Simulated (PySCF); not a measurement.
# Electric field gradients and quadrupole coupling constants

C5H9FO3Si.
Numbering: `[CH3:1]/[C:2](=[CH:3]/[C:4](=[O:5])[OH:6])[O:7][SiH2:8][CH2:9][F:10]` (hydrogens: H11, H12, H13 on C1; H14 on C3; H15 on O6; H16, H17 on Si8; H18, H19 on C9)

Geometry (GFN2-xTB, Å), atoms numbered from 1 in this order:
```xyz
19
C5H9FO3Si angstrom
C     -1.626    0.483   -2.009
C     -0.999    0.434   -0.650
C     -1.680    0.063    0.450
C     -1.091   -0.022    1.778
O      0.073    0.129    2.072
O     -2.019   -0.322    2.709
O      0.267    0.835   -0.611
Si     1.778    0.286   -0.848
C      2.463   -0.764    0.599
F      3.752   -1.181    0.308
H     -1.515    1.485   -2.422
H     -2.677    0.219   -1.969
H     -1.100   -0.204   -2.670
H     -2.724   -0.191    0.386
H     -1.600   -0.374    3.582
H      1.803   -0.548   -2.056
H      2.478    1.555   -0.979
H      2.520   -0.202    1.532
H      1.886   -1.673    0.790
```

Field gradients from the PBE0/pcSseg-1 density (PySCF, non-relativistic), principal values in atomic units, ordered |Vxx| ≤ |Vyy| ≤ |Vzz|:

```json
{"atom": "O5", "Vxx": "0.7532", "Vyy": "0.7882", "Vzz": "-1.5414"}
{"atom": "O6", "Vxx": "-0.4178", "Vyy": "-1.2307", "Vzz": "1.6486"}
{"atom": "O7", "Vxx": "-0.3166", "Vyy": "-1.3506", "Vzz": "1.6672"}
```

**Question.** Find the asymmetry η = (Vxx − Vyy)/Vzz and the couplings χ = eQV/h (234.96 MHz × Q in barn × V in au), with Q(17O) = −0.0256 b.

**Answer.** 
| atom | environment | nucleus | η | χzz (MHz) | χxx (MHz) | χyy (MHz) |
| --- | --- | --- | --- | --- | --- | --- |
| O5 | acid carbonyl oxygen | 17O | 0.02 | 9.27 | -4.53 | -4.74 |
| O6 | acid hydroxyl oxygen | 17O | 0.49 | -9.92 | 2.51 | 7.40 |
| O7 | silyl ether oxygen | 17O | 0.62 | -10.03 | 1.90 | 8.12 |

The gradient is axial or nearly so (η below 0.05) at O5. 

**Question.** What is Vzz at O6 in SI units (1 au = 9.71736 × 10²¹ V/m²)?

**Answer.** 1.6486 au = 16.020 × 10²¹ V/m².

Were the hydrogens deuterons (Q(2H) = 0.00286 b), χzz would run from 104 kHz (H16) to 294 kHz (H15).

Geometry: GFN2-xTB, one conformer, isolated molecule. GFN2-xTB bond lengths can be off by several hundredths of an ångström, more for odd bonds, and the gradients follow them. With so small a basis the couplings can be 20 % off.

These values come from a run that also computed NMR shieldings. Hardware: one thread of an Arm Neoverse V2, no GPU, shared host with 32 logical CPUs at a one-minute load of 23. Cost: 39 s, 1.1 GiB resident at most.
